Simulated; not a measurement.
Stretching the Se1–H2 bond in CH4OSe (SMILES CO[SeH]) (multiplicity 1 held, fragments rigid). Energies count from the point at 1.484 Å.
Geometry at that point (charge 0, multiplicity 1):
```xyz
7

Se    -0.41492    -0.17549     0.59532
H     -1.21020    -1.12833    -0.21770
O      1.00207    -0.07275    -0.52900
C      0.82005     0.78151    -1.65533
H      0.54505     1.79564    -1.35453
H      1.78085     0.80237    -2.17191
H      0.05479     0.38992    -2.33273
```

R- and RO- levels are restricted; in cc, def2 and unpolarised 6-31G sets they are followed outwards from rest. Unrestricted levels (U-) break spin symmetry where that is lower. Active spaces are followed from a long bond inwards. Levels need not reach the same state.

Cores are frozen in the correlated methods. Filled d and f shells under p-block atoms count as core.

Programs: an electronic-structure code.

```csv
level,energy at R = 4.748 Å (kcal/mol)
R-MP2/cc-pVDZ,?
U-MP2/cc-pVDZ,68.39
R-SCS-MP2/cc-pVDZ,69.07
R-CCSD/cc-pVDZ,85.94
U-CCSD/cc-pVDZ,70.24
R-CCSD(T)/cc-pVDZ,60.69
U-CCSD(T)/cc-pVDZ,70.17
"FIC-NEVPT4(SD) on CASSCF(4,3)/cc-pVDZ",70.58
"FIC-MRCISD+Q on CASSCF(4,3)/cc-pVDZ",71.13
```

At this distance restricted coupled cluster fails, since one closed-shell determinant cannot describe the broken bond: R-CCSD ends too high and R-CCSD(T) too low beside the unrestricted coupled-cluster and multireference levels, and neither value is the bond's true energy.

### Question
Complete the blanks.

### Answer

- R-MP2/cc-pVDZ, energy at R = 4.748 Å (kcal/mol): 82.54

Doubts at one or more of the structures used: a restricted determinant that unrestricted orbitals would lower (R-MP2/cc-pVDZ, R-SCS-MP2/cc-pVDZ, R-CCSD/cc-pVDZ, R-CCSD(T)/cc-pVDZ); a spin-contaminated determinant (U-MP2/cc-pVDZ, U-CCSD/cc-pVDZ, U-CCSD(T)/cc-pVDZ); other coupled-cluster roots lie near (R-CCSD/cc-pVDZ, R-CCSD(T)/cc-pVDZ); active orbitals that take no part (FIC-NEVPT4(SD) on CASSCF(4,3)/cc-pVDZ, FIC-MRCISD+Q on CASSCF(4,3)/cc-pVDZ).
